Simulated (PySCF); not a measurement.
## Correlation energy of Es⁹²⁺ (einsteinium, charge +92)

[He] 2s2 2p3, high-spin 4S determinant. Calculation: PySCF 2.14, in an uncontracted even-tempered set (18 s from 87 bohr⁻², ratio 2.2; 13 p from 110 bohr⁻², ratio 2.2; 5 d from 410 bohr⁻², ratio 2.4; 5 f from 620 bohr⁻², ratio 2.4; 4 g from 930 bohr⁻², ratio 2.4); scalar relativity by spin-free X2C-1e. Frozen: nothing; 7 electrons correlated; the 8 highest virtual orbitals of each spin left out.

MP2 pair energies summed by pair of shells (mhartree):

```
 pair   energy  share (%)
2s-2p  -111.90       34.4
1s-1s   -89.98       27.7
2p-2p   -35.59       10.9
1s-2s   -34.71       10.7
1s-2p   -33.04       10.2
2s-2s   -20.15        6.2
```

Total MP2 correlation energy: -325.36 mhartree.

At this charge the one-electron X2C treatment keeps the bare 1/r₁₂, with no two-electron picture change or Breit term. That inflates the 1s pair energies well beyond their four-component values; and a scalar Hamiltonian misses the large spin-orbit splitting of the p shells, which matters for ns² → np² pairs.

Spin-orbit coupling is strong in this species, so the high-spin LS determinant is a model state.
